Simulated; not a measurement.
All-electron atom: Rn I in [Rn]. Method: Dirac Kohn-Sham, PBE, spin-unpolarised, spherical densities, finite nucleus; Fermi nuclear charge, rms radius 5.6915 fm; computed with a radial shooting solver on a logarithmic mesh with Libxc functionals.

Normalised radial functions P(r) = r R(r) (large component), r in bohr:

```
   r/bohr * 6p1/2 (the largest magnitude, 0.73, reaches the edge; | marks zero)
 0.000919                             *
  0.00145                             *
 0.002288                             *
 0.003638                             |*
  0.00574                             |*
 0.009057                             | *
  0.01429                             |  *
  0.02255                             |   *
  0.03557                             |   *
  0.05612                             |*
  0.08926                        *    |
   0.1408                         *   |
   0.2222                             |      *
   0.3506                             |     *
   0.5531                 *           |
   0.8727                       *     |
    1.377                             |                    *
     2.19                             |                          *
    3.455                             |            *
    5.451                             |  *
      8.6                             *
```

6p1/2: eigenvalue -10.342 eV, 4 radial nodes at r = 0.0585, 0.173, 0.407, 0.967 bohr, <r> = 2.23 bohr, 90 % of the charge inside 3.31 bohr.

The calculation behind this took 0.23 s (wall time) on one thread (processor not recorded).
